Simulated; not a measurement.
Po+, configuration [Hg] 6p3. All-electron calculation, non-relativistic Kohn-Sham, PBEsol, spin-unpolarised, spherical densities, point nucleus; relativity is left out, which matters for an element this heavy. Program: a radial shooting solver on a logarithmic mesh with Libxc functionals.

Normalised radial functions P(r) = r R(r), r in bohr:

| r | 4f | 5p | 6p |
|---|---|---|---|
| 0.003187 | 0.0000 | 0.0120 | 0.0039 |
| 0.003711 | 0.0000 | 0.0160 | 0.0052 |
| 0.00432 | 0.0000 | 0.0211 | 0.0069 |
| 0.005029 | 0.0000 | 0.0277 | 0.0090 |
| 0.005854 | 0.0000 | 0.0362 | 0.0118 |
| 0.006815 | 0.0000 | 0.0471 | 0.0153 |
| 0.007934 | 0.0001 | 0.0609 | 0.0198 |
| 0.009237 | 0.0001 | 0.0779 | 0.0254 |
| 0.01075 | 0.0002 | 0.0988 | 0.0322 |
| 0.01252 | 0.0004 | 0.1239 | 0.0403 |
| 0.01457 | 0.0007 | 0.1533 | 0.0499 |
| 0.01697 | 0.0013 | 0.1865 | 0.0607 |
| 0.01975 | 0.0022 | 0.2224 | 0.0724 |
| 0.02299 | 0.0038 | 0.2589 | 0.0843 |
| 0.02677 | 0.0065 | 0.2925 | 0.0952 |
| 0.03116 | 0.0109 | 0.3182 | 0.1035 |
| 0.03628 | 0.0182 | 0.3293 | 0.1070 |
| 0.04223 | 0.0298 | 0.3180 | 0.1033 |
| 0.04916 | 0.0482 | 0.2765 | 0.0897 |
| 0.05724 | 0.0764 | 0.1988 | 0.0643 |
| 0.06663 | 0.1188 | 0.0838 | 0.0267 |
| 0.07757 | 0.1802 | -0.0617 | -0.0207 |
| 0.0903 | 0.2664 | -0.2204 | -0.0723 |
| 0.1051 | 0.3825 | -0.3631 | -0.1186 |
| 0.1224 | 0.5318 | -0.4526 | -0.1471 |
| 0.1425 | 0.7133 | -0.4514 | -0.1457 |
| 0.1659 | 0.9197 | -0.3356 | -0.1066 |
| 0.1931 | 1.1357 | -0.1094 | -0.0317 |
| 0.2248 | 1.3380 | 0.1852 | 0.0647 |
| 0.2617 | 1.4988 | 0.4706 | 0.1563 |
| 0.3047 | 1.5902 | 0.6530 | 0.2114 |
| 0.3547 | 1.5927 | 0.6542 | 0.2038 |
| 0.4129 | 1.5012 | 0.4442 | 0.1250 |
| 0.4807 | 1.3274 | 0.0587 | -0.0099 |
| 0.5596 | 1.0967 | -0.4092 | -0.1636 |
| 0.6514 | 0.8425 | -0.8395 | -0.2879 |
| 0.7584 | 0.5982 | -1.1279 | -0.3387 |
| 0.8829 | 0.3894 | -1.2193 | -0.2914 |
| 1.028 | 0.2303 | -1.1234 | -0.1495 |
| 1.197 | 0.1224 | -0.9019 | 0.0575 |
| 1.393 | 0.0578 | -0.6362 | 0.2852 |
| 1.622 | 0.0239 | -0.3946 | 0.4886 |
| 1.888 | 0.0085 | -0.2143 | 0.6333 |
| 2.198 | 0.0026 | -0.1010 | 0.7004 |
| 2.559 | 0.0006 | -0.0406 | 0.6873 |
| 2.979 | 0.0001 | -0.0137 | 0.6064 |
| 3.467 | 0.0000 | -0.0038 | 0.4819 |
| 4.037 | 0.0000 | -0.0008 | 0.3441 |
| 4.699 | 0.0000 | -0.0001 | 0.2200 |
| 5.471 | 0.0000 | 0.0000 | 0.1251 |
| 6.369 | 0.0000 | 0.0000 | 0.0621 |
| 7.414 | 0.0000 | 0.0000 | 0.0264 |
| 8.632 | 0.0000 | 0.0000 | 0.0093 |

4f: eigenvalue -204.25 eV, 0 radial nodes, <r> = 0.420 bohr, 90 % of the charge inside 0.660 bohr. 5p: eigenvalue -107.81 eV, 3 radial nodes at r = 0.0729, 0.205, 0.490 bohr, <r> = 0.960 bohr, 90 % of the charge inside 1.38 bohr. 6p: eigenvalue -13.022 eV, 4 radial nodes at r = 0.0728, 0.203, 0.476, 1.15 bohr, <r> = 2.68 bohr, 90 % of the charge inside 3.92 bohr.

The run behind this took 0.14 s on one thread (processor not recorded).
